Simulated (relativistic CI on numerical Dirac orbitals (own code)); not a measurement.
# Electric-dipole lines of Cf LX

Calculated at this level of theory: Dirac-Coulomb-Breit CI, separate exchange-only KLI orbitals for each configuration, a model potential for QED, unscaled Slater integrals (own radial code, finite nucleus).

Configuration list (outside the closed core [Ar] 3d10): 4s²4p⁶4d³, 4s²4p⁶4d²4f, 4s²4p⁵4d⁴, 4s²4p⁵4d³4f, 4s4p⁶4d⁴, 4s4p⁶4d³4f, 4s²4p⁶4d4f5s, 4s²4p⁶4d²5s, 4s²4p⁶4d²5p, 4s²4p⁵4d³5s, 4p⁶4d⁴4f, 4s²4p⁶4d²5f, 4s4p⁶4d²4f5s, 4s²4p⁶4d5s5p, 4s²4p⁶4d²6s, 4s²4p⁶4d²6p, 4s²4p⁶4d²6f, 4s²4p⁶4d²7p, 4s²4p⁶4d4f², 4s²4p⁶4f³, 4s²4p⁵4d4f³, 4s4p⁶4d4f³, 4s²4p⁶4f²5s, 4p⁶4d⁵, 4p⁵4d⁶, 4p⁵4d⁵4f, 4s²4p⁶4d5s², 4s²4p⁶4f5s², 4s²4p⁵4d4f5s², 4s4p⁶4d4f5s². Double excitations out of closed p, d and f shells are left out; levels of such configurations are missing from the list, as are those of other unlisted configurations, and high levels can miss mixing partners. These lack a partner that the ground configuration has and come out too high: 4s²4p⁶4d²5p, 4s²4p⁵4d³5s, 4s²4p⁶4d²5f, 4s²4p⁶4d²6s, 4s²4p⁶4d²6p.

```
λ vac (Å)                   Lower                      Upper   A (s⁻¹)  log gf  S velocity/length
   17.561     4s²4p⁶4d³ ²D3/2 [1]     4s²4p⁵4d⁴ ⁴D°1/2 [264]  2.16e+13    0.30               0.88
   29.204     4s²4p⁶4d³ ⁴F5/2 [2]   4s²4p⁶4d²4f ⁴G°7/2 [135]  2.52e+12    0.41               0.89
   29.214     4s²4p⁶4d³ ²D3/2 [1]    4s²4p⁶4d²4f ²F°5/2 [63]  5.62e+12    0.64               0.89
   29.256     4s²4p⁶4d³ ⁴F5/2 [2]   4s²4p⁶4d²4f ⁴G°5/2 [131]  4.18e+12    0.51               0.88
   29.337     4s²4p⁶4d³ ⁴P3/2 [3]   4s²4p⁶4d²4f ⁴F°3/2 [137]  3.25e+12    0.22               0.88
   29.467     4s²4p⁶4d³ ²H9/2 [4]   4s²4p⁶4d²4f ²H°9/2 [138]  2.21e+12    0.46               0.85
   29.486     4s²4p⁶4d³ ⁴P3/2 [3]   4s²4p⁶4d²4f ⁴G°5/2 [131]  2.57e+12    0.30               0.87
   29.492     4s²4p⁶4d³ ²G7/2 [5]   4s²4p⁶4d²4f ²H°9/2 [138]  4.14e+12    0.73               0.89
   29.549     4s²4p⁶4d³ ²D3/2 [1]    4s²4p⁶4d²4f ²D°3/2 [59]  4.74e+12    0.39               0.88
   29.660     4s²4p⁶4d³ ²H9/2 [4]  4s²4p⁶4d²4f ²I°11/2 [133]  5.23e+12    0.92               0.93
   29.664     4s²4p⁶4d³ ²G7/2 [5]   4s²4p⁶4d²4f ⁴G°7/2 [135]  3.15e+12    0.52               0.86
   29.834     4s²4p⁶4d³ ⁴F7/2 [8]   4s²4p⁶4d²4f ²F°7/2 [193]  2.41e+12    0.41               0.88
   30.024     4s²4p⁶4d³ ²D5/2 [7]   4s²4p⁶4d²4f ²D°5/2 [144]  4.03e+12    0.51               0.86
   30.059     4s²4p⁶4d³ ⁴F7/2 [8]   4s²4p⁶4d²4f ⁴G°9/2 [189]  2.05e+12    0.44               0.90
   30.246     4s²4p⁶4d³ ⁴F9/2 [9]  4s²4p⁶4d²4f ⁴G°11/2 [191]  1.83e+12    0.48               0.93
   30.299     4s²4p⁶4d³ ⁴F9/2 [9]   4s²4p⁶4d²4f ⁴G°9/2 [189]  2.57e+12    0.55               0.86
   30.300     4s²4p⁶4d³ ²D5/2 [7]   4s²4p⁶4d²4f ²F°7/2 [141]  3.26e+12    0.55               0.91
   30.607    4s²4p⁶4d³ ²F7/2 [14]   4s²4p⁶4d²4f ²G°9/2 [197]  3.23e+12    0.66               0.92
   30.615     4s²4p⁶4d³ ⁴F5/2 [2]   4s²4p⁶4d²4f ⁴D°3/2 [106]  2.22e+12    0.10               0.87
   30.633   4s²4p⁶4d³ ²H11/2 [13]  4s²4p⁶4d²4f ²I°13/2 [192]  3.21e+12    0.80               0.97
   30.671   4s²4p⁶4d³ ²H11/2 [13]  4s²4p⁶4d²4f ⁴G°11/2 [191]  1.65e+12    0.45               0.85
   30.809  4s²4p⁵4d⁴ ⁴G°11/2 [26]   4s²4p⁵4d³4f ⁴H13/2 [356]  2.52e+12    0.70               0.91
   31.035     4s²4p⁶4d³ ²H9/2 [4]   4s²4p⁶4d²4f ²G°9/2 [108]  1.96e+12    0.45               0.86
   32.221    4s²4p⁶4d³ ²G9/2 [17]     4s²4p⁵4d⁴ ²F°7/2 [219]  2.81e+12    0.54               0.83
   32.606   4s²4p⁶4d³ ²H11/2 [13]     4s²4p⁵4d⁴ ²G°9/2 [179]  2.90e+12    0.67               0.86
   32.777     4s²4p⁶4d³ ⁴F9/2 [9]     4s²4p⁵4d⁴ ⁴D°7/2 [176]  2.20e+12    0.45               0.84
   33.304     4s²4p⁶4d³ ²H9/2 [4]      4s²4p⁵4d⁴ ²F°7/2 [92]  1.38e+12    0.26               0.83
   33.449    4s²4p⁶4d³ ²G9/2 [17]     4s²4p⁵4d⁴ ⁴F°9/2 [212]  3.01e+12    0.70               0.85
   33.927   4s²4p⁶4d³ ²H11/2 [13]    4s²4p⁵4d⁴ ²H°11/2 [170]  1.69e+12    0.54               0.75
   34.708    4s²4p⁶4d³ ²G9/2 [17]  4s²4p⁶4d²4f ²H°11/2 [209]  2.15e+12    0.67               0.96
```

Terms are leading LS components. Brackets give the number of a level in order of energy, since labels repeat. The list gives strong lines, with weight on those to low levels, among the lowest 400 of 9109 levels, so that lines to higher ones, which can be the strongest, are missing. Levels whose partners in the same complex of configurations lie outside the list can be far off, and so can their lines. Rates are taken at the computed energies, electric ones in the length gauge. A velocity-to-length ratio far from 1 marks an uncertain rate.

At this charge energies of transitions that change n are usually good to better than 1 %, and those within a shell (Δn = 0) to a few per cent.

LS names give the leading component of a level, which can be under half, so a name can repeat, a term be missing and a line seem to break the LS rules.

Time and hardware: the run behind this took 18 s of wall time on one thread of Intel Xeon Platinum 8259CL (Skylake/Cascade Lake). The host was shared with other jobs, which can slow a run.
